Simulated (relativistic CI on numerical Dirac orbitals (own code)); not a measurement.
## Radial parameters of Pu35+

Calculated at this level of theory: Dirac-Coulomb-Breit CI, orbitals from a KLI potential per configuration, model QED, unscaled Slater integrals (own radial code, finite nucleus).

Slater integrals F^k, G^k are unscaled and averaged over j, outside the closed core [Ar] 3d10; ζ comes from projecting the Hamiltonian with its Breit term on Σ l·s of the shell.

- 4s²4p⁶4d¹⁰4f¹³: ζ(4f) = 30286 cm⁻¹; <r>(4f) = 0.3217, <r^2>(4f) = 0.119 (bohr units).
- 4s²4p⁶4d¹⁰4f¹²5s: F^2(4f,4f) = 326910, F^4(4f,4f) = 212740, F^6(4f,4f) = 155450, ζ(4f) = 30804, G^3(4f,5s) = 46631 cm⁻¹; <r>(4f) = 0.3196, <r^2>(4f) = 0.1174, <r>(5s) = 0.5725, <r^2>(5s) = 0.3655 (bohr units).
- 4s²4p⁶4d⁹4f¹⁴: ζ(4d) = 161540 cm⁻¹; <r>(4d) = 0.3354, <r^2>(4d) = 0.129 (bohr units).

Averages of the first 10 configurations, taken without configuration mixing, which lowers the lowest level and can move excited configurations by several eV; other configurations of the list can lie among them:

```tsv
Configuration	Parity	States	Average energy above the lowest level (eV)
4s²4p⁶4d¹⁰4f¹³	odd	14	5.7
4s²4p⁶4d¹⁰4f¹²5s	even	182	212.5
4s²4p⁶4d⁹4f¹⁴	even	10	394.9
4s²4p⁶4d¹⁰4f¹¹5s²	odd	364	432.6
4s²4p⁶4d¹⁰4f¹²5p	odd	546	346.3
4s²4p⁶4d¹⁰4f¹¹5s5p	even	4368	562.7
4s²4p⁵4d¹⁰4f¹⁴	odd	6	790.2
4s²4p⁶4d¹⁰4f¹²5d	even	910	501.2
4s²4p⁶4d¹⁰4f¹¹5p²	odd	5460	700.3
4s²4p⁶4d¹⁰4f¹¹5s5d	odd	7280	720.9
```

The calculation behind this took 3 s of wall time on one thread (processor not recorded).
